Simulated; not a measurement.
A set of 12 reactions (silylene extrusion), with CCSD(T)/CBS values in kJ/mol:

```
                                              reaction     ΔE
                         `B[SiH](C)S` → BH₃ + `C[Si]S`  149.0
                 `F[SiH2][GaH2]` → `[GaH3]` + `F[SiH]`  210.5
                         `BO[SiH2]N` → `BO` + `N[SiH]`  260.4
            `B[SiH](F)[SiH2]N` → `B[SiH2]F` + `N[SiH]`  146.1
`O[SiH2][SiH]([SiH3])Cl` → `O[SiH]` + `[SiH3][SiH2]Cl`  183.2
     `[OH][GeH2][SiH](O)Cl` → `[OH][GeH3]` + `O[Si]Cl`  146.2
                    `C=CSC[SiH3]` → `C=CSC` + `[SiH2]`  230.4
     `O[Si](O)(F)N[SiH2]F` → `N[Si](O)(O)F` + `F[SiH]`  281.8
                             `[SiH3]S` → H₂ + `[SiH]S`  180.0
                      `B[SiH2]OCC` → `BOCC` + `[SiH2]`  145.7
`O[Si@H](Cl)C[Si@H](O)Cl` → `O[SiH](Cl)CCl` + `O[SiH]`  395.4
                        `CN[SiH2]N` → `CNN` + `[SiH2]`  505.6
```

Calculated with an electronic-structure code (gas phase, PBE0-D4/def2-TZVP geometries, no zero-point term in ΔE). CCSD(T)/CBS is the MP2 limit (def2-TZVPP, def2-QZVPP) plus CCSD(T) − MP2 in def2-TZVPP, frozen cores. This one scheme is used for every species. DFT in def2-TZVPP. For Ga, Ge outer-core shells are correlated without core-valence functions, which leaves a few kJ/mol of doubt a bond. Scalar relativity is left out up to krypton. One conformer a species, not always the lowest.

Task: Give the mean, mean absolute and largest difference (level minus CCSD(T)/CBS, kJ/mol) for: PBE-D4, r2SCAN-D4, PBE0-D4, ωB97X-V, ωB97M-V, B2PLYP, r2SCAN, PBE0, CCSD/def2-TZVPP, CCSD(T)/def2-TZVPP, HF/def2-QZVPP, MP2/def2-QZVPP, HF/CBS(def2), CCSD/CBS(def2). (Estimate.)

Result: The calculation gave: 
| level | mean | mean absolute | largest |
| --- | --- | --- | --- |
| PBE-D4 | -4.1 | 9.0 | -20.8 |
| r2SCAN-D4 | 15.4 | 15.4 | 20.0 |
| PBE0-D4 | 8.9 | 9.9 | 19.1 |
| ωB97X-V | 7.8 | 8.2 | 14.8 |
| ωB97M-V | -8.5 | 8.5 | -13.4 |
| B2PLYP | -9.2 | 9.2 | -14.5 |
| r2SCAN | 13.0 | 13.0 | 17.1 |
| PBE0 | 1.1 | 5.6 | -11.0 |
| CCSD/def2-TZVPP | -8.3 | 8.6 | -13.7 |
| CCSD(T)/def2-TZVPP | -6.8 | 6.8 | -11.3 |
| HF/def2-QZVPP | -11.4 | 15.8 | -26.6 |
| MP2/def2-QZVPP | 13.3 | 13.3 | 28.5 |
| HF/CBS(def2) | -11.3 | 15.9 | -26.6 |
| CCSD/CBS(def2) | -1.5 | 2.4 | -5.8 |

The largest T1 diagnostic in the set is 0.016, for `[SiH]S` (customary mark 0.02).

CCSD(T)/CBS is a level of theory with its own doubt, and the functionals carry their triple-zeta basis error, so these figures describe this set and don't rank the functionals.

Wall-clock times of runs on species here (2 to 14 atoms): PBE-D4/def2-TZVPP single point (31 runs), 0.1 to 7 s each on 2 to 4 threads, plus one NVIDIA H100 GPU for 2 of the runs; B97M-V/def2-TZVPP single point (25 runs), 0.15 to 23 s each on 2 to 4 threads; PBE0-D4/def2-TZVP relaxation (31 runs), 0.15 s to 2.4 min each on 2 to 4 threads, plus one NVIDIA H100 GPU for 2 of the runs; PBE0-D4/def2-TZVP vibrational analysis (25 runs), 0.15 s to 5.8 min each on 2 to 4 threads. They ran on various AMD EPYC, Arm Neoverse and Intel Xeon processors (where recorded). Some hosts and some GPUs were shared, so the times are rough. The program was a development build.
